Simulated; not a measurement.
Species: Cu3+. Configuration: [Ar] 3d8. Method: non-relativistic Kohn-Sham, PBE, spin-polarised, spherical densities, point nucleus; open shells are filled with parallel spins first; computed with a radial shooting solver on a logarithmic mesh with Libxc functionals.

Normalised radial functions P(r) = r R(r), r in bohr:

r	3s down	3p up
0.003154	0.1039	0.0026
0.003556	0.1157	0.0033
0.004009	0.1287	0.0041
0.004485	0.1419	0.0051
0.005056	0.1573	0.0064
0.005701	0.1739	0.0081
0.006428	0.1918	0.0102
0.007247	0.2109	0.0128
0.008171	0.2311	0.0161
0.009213	0.2523	0.0201
0.01039	0.2742	0.0251
0.01171	0.2964	0.0314
0.01321	0.3186	0.0390
0.01489	0.3400	0.0484
0.01679	0.3599	0.0599
0.01893	0.3773	0.0738
0.02134	0.3911	0.0906
0.02406	0.3999	0.1107
0.02713	0.4020	0.1346
0.03035	0.3965	0.1608
0.03421	0.3808	0.1933
0.03858	0.3529	0.2307
0.04349	0.3113	0.2732
0.04904	0.2542	0.3205
0.05529	0.1808	0.3721
0.06234	0.0910	0.4269
0.07029	-0.0141	0.4831
0.07925	-0.1319	0.5381
0.08936	-0.2578	0.5885
0.1007	-0.3851	0.6298
0.1136	-0.5049	0.6566
0.1281	-0.6065	0.6629
0.1444	-0.6777	0.6424
0.1628	-0.7062	0.5891
0.1836	-0.6807	0.4982
0.2053	-0.6011	0.3772
0.2315	-0.4530	0.2092
0.261	-0.2434	0.0060
0.2943	0.0166	-0.2233
0.3318	0.3080	-0.4655
0.3741	0.6057	-0.7033
0.4218	0.8809	-0.9181
0.4756	1.1057	-1.0910
0.5363	1.2568	-1.2065
0.6046	1.3208	-1.2552
0.6817	1.2965	-1.2357
0.7686	1.1949	-1.1549
0.8667	1.0365	-1.0260
0.9771	0.8465	-0.8665
1.102	0.6500	-0.6947
1.242	0.4680	-0.5273
1.389	0.3238	-0.3868
1.567	0.2031	-0.2612
1.766	0.1175	-0.1646
1.991	0.0622	-0.0961
2.245	0.0298	-0.0515
2.532	0.0128	-0.0251
2.854	0.0048	-0.0110
3.218	0.0016	-0.0042

3s down: eigenvalue -155.64 eV, 2 radial nodes at r = 0.0692, 0.292 bohr, <r> = 0.716 bohr, 90 % of the charge inside 1.07 bohr. 3p up: eigenvalue -117.95 eV, 1 radial node at r = 0.262 bohr, <r> = 0.739 bohr, 90 % of the charge inside 1.14 bohr.

The run behind this took 0.15 s (wall time) on one thread (processor not recorded).
